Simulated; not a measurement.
Species: neutral uranium. Configuration: [Rn] 5f3 6d1 7s2. Method: scalar-relativistic Kohn-Sham, PBEsol, spin-unpolarised, spherical densities, point nucleus; computed with a radial shooting solver on a logarithmic mesh with Libxc functionals.

Local quantities along the radius. ELF = 1/(1 + alpha^2) is the electron localisation function; alpha = (tau - tau_W)/tau_unif compares the Pauli kinetic energy density with that of the uniform gas. tau is taken from the large components.

r (bohr)	ELF	alpha
0.001216	0.999	0.02280
0.001675	0.999	0.02763
0.002306	0.999	0.03549
0.003176	0.998	0.04916
0.004373	0.994	0.07515
0.006023	0.983	0.1301
0.008294	0.937	0.2601
0.01142	0.747	0.5821
0.01573	0.418	1.181
0.02166	0.355	1.348
0.02983	0.599	0.8182
0.04108	0.745	0.5854
0.05657	0.559	0.8883
0.07791	0.354	1.350
0.1073	0.632	0.7634
0.1478	0.633	0.7609
0.2035	0.305	1.510
0.2802	0.655	0.7253
0.3859	0.622	0.7793
0.5314	0.314	1.477
0.7318	0.637	0.7542
1.008	0.456	1.093
1.388	0.438	1.133
1.911	0.546	0.9114
2.632	0.252	1.721
3.625	0.280	1.603
4.992	0.509	0.9817
6.874	0.240	1.779
9.467	0.011	9.649
13.04	0.000	142.4

On this mesh the ELF has minima near r = 0.018, 0.078, 0.20, 0.53, 1.2, 3.1 bohr, which separate the shells, and maxima near 0.041 (0.74), 0.13 (0.71), 0.33 (0.72), 0.73 (0.64), 1.6 (0.55), 5.0 (0.51).

The run behind this needed 0.28 s on one thread of Arm Neoverse N1. The host was shared with other jobs.
